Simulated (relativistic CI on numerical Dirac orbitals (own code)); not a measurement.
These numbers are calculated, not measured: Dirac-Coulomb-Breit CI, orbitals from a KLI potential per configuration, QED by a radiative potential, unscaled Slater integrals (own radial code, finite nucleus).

CI space (outside the closed core [Ne]): 3s2 3p6 3d10, 3s2 3p6 3d9 4s, 3s2 3p6 3d9 4p, 3s2 3p6 3d9 4d, 3s2 3p5 3d10 4s, 3s2 3p6 3d9 4f, 3s2 3p6 3d8 4s2, 3s2 3p5 3d10 4p, 3s2 3p6 3d8 4s 4p, 3s2 3p5 3d10 4d, 3s2 3p6 3d9 5s, 3s2 3p6 3d8 4s 4d, 3s2 3p6 3d8 4p2, 3s2 3p5 3d10 4f, 3s 3p6 3d10 4s, 3s2 3p5 3d9 4s2, 3s2 3p6 3d9 5p, 3s2 3p6 3d8 4p 4d, 3s2 3p6 3d9 5d, 3s2 3p5 3d9 4s 4p, 3s2 3p6 3d9 5f, 3s 3p6 3d10 4p, 3s2 3p6 3d9 5g, 3s2 3p6 3d8 4d2, 3s2 3p5 3d9 4s 4d, 3s2 3p5 3d9 4p2, 3s2 3p4 3d10 4s2, 3s 3p6 3d10 4d, 3s 3p6 3d9 4s2, 3s2 3p6 3d9 6s, 3s2 3p5 3d10 5s, 3s2 3p5 3d9 4p 4d, 3s2 3p6 3d9 6p, 3s 3p6 3d10 4f, 3s2 3p5 3d10 5p, 3s2 3p6 3d9 6d. Levels of other configurations are missing.

At this charge energies of transitions that change n are usually good to better than 1 %, and those within a shell (Δn = 0) to a few per cent.

Outline of the computed level scheme of Es LXXII. Lowest level of each configuration: 3s2 3p6 3d10 1S_0 at 0.00 eV; 3s2 3p6 3d9 4s 3D_3 at 3152.30 eV; 3s2 3p6 3d9 4p 3P°_2 at 3318.17 eV; 3s2 3p5 3d10 4s 3P°_2 at 3996.44 eV; 3s2 3p6 3d9 4d 3P_1 at 4030.50 eV; 3s2 3p5 3d10 4p 3D_2 at 4164.80 eV; 3s2 3p6 3d9 4f 3P°_0 at 4361.97 eV.

Some strong electric-dipole decays among the lowest 45 levels: 3s2 3p5 3d10 4s 1P°_1 → 3s2 3p6 3d10 1S_0 (9.5e+13 s⁻¹); 3s2 3p6 3d9 4p 1P°_1 → 3s2 3p6 3d10 1S_0 (6.1e+13 s⁻¹); 3s2 3p6 3d9 4p 3D°_1 → 3s2 3p6 3d10 1S_0 (4.1e+13 s⁻¹); 3s2 3p6 3d9 4p 3P°_1 → 3s2 3p6 3d10 1S_0 (1.1e+13 s⁻¹); 3s2 3p5 3d10 4p 3P_1 → 3s2 3p6 3d9 4p 3P°_2 (8.3e+12 s⁻¹); 3s2 3p6 3d9 4d 3G_3 → 3s2 3p6 3d9 4p 3F°_2 (8.2e+12 s⁻¹); 3s2 3p6 3d9 4d 3G_4 → 3s2 3p6 3d9 4p 3F°_3 (8.1e+12 s⁻¹); 3s2 3p5 3d10 4s 1P°_1 → 3s2 3p6 3d9 4s 1D_2 (7.0e+12 s⁻¹).

LS names give the leading component of a level, which can be under half, so a name can repeat, a term be missing and a line seem to break the LS rules.

Time and hardware: the calculation behind this took 3.1 s (wall time) on one thread (processor not recorded).
